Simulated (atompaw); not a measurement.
## Scattering properties, PAW (atompaw) potential for Re (Z = 75)

rhenium, PAW, made with atompaw 4.2.0.5 (PBE, scalar-relativistic). Core [Xe] 4f14, reference 5d6 6s1 6p0. Waves: 6s (bound): rc 3.00 bohr; 6s channel at 1.8 Ry: rc 2.85 bohr; 6p (bound, empty): rc 3.00 bohr; 6p channel at 0.4 Ry: rc 3.00 bohr; 5d (bound): rc 2.15 bohr; 5d channel at 3.85 Ry: rc 2.15 bohr. Local part: bessel scheme, radius 2.35 bohr. Core correction: smooth core density matched at 1.80 bohr. Augmentation charge: sinc compensation charge, radius 3.00 bohr; PAW radius 3.00 bohr; waves and projectors: custom rrkj vanderbiltortho.

The phase is arctan(r·u′/u) with u = r·R(r), unwrapped; energies in Ry, scanned from -2 to 5 Ry. A pole is an energy at which the radial function vanishes at the test radius. The pseudo phase is shifted by a multiple of π to meet the all-electron one at the reference energy, and phase errors are pseudo minus all-electron; the curves can meet again beyond the range given. Levels narrower than the energy grid can be missing from the lists of poles.

**Question.** For each channel, where are the poles, and over which energies does the pseudopotential scatter like the atom?

**Answer.**

| channel | radius (bohr) | reference energy (Ry) | poles, all-electron | poles, pseudo | unbroken range about the reference energy with phases within 0.05 rad | phase error 1 Ry above the reference energy (rad) |
| --- | --- | --- | --- | --- | --- | --- |
| s | 3.02 | -0.39 | 0.96 | 0.96, 4.92 | below 3.4 | -0.000 |
| p | 3.02 | -0.08 | 2.25 | 2.11, 3.93 | below 2.5 | -0.001 |
| d | 3.02 | -0.29 | 0.00, 4.53 | 0.00, 4.53 | the whole range | +0.001 |

Phases in the d channel:

```
E (Ry)  all-electron  pseudo
 -2.00         1.329   1.329
 -1.52         1.285   1.285
 -1.04         1.193   1.193
 -0.56         0.716   0.716
 -0.08        -1.498  -1.498
  0.40        -1.746  -1.746
  0.88        -1.894  -1.893
  1.36        -2.142  -2.140
  1.84        -2.924  -2.916
  2.32        -4.065  -4.062
  2.80        -4.425  -4.425
  3.28        -4.563  -4.563
  3.76        -4.638  -4.638
  4.24        -4.688  -4.688
  4.72        -4.728  -4.727
```

Cost: the atompaw run behind this needed 44 s of wall time on one thread (processor not recorded).
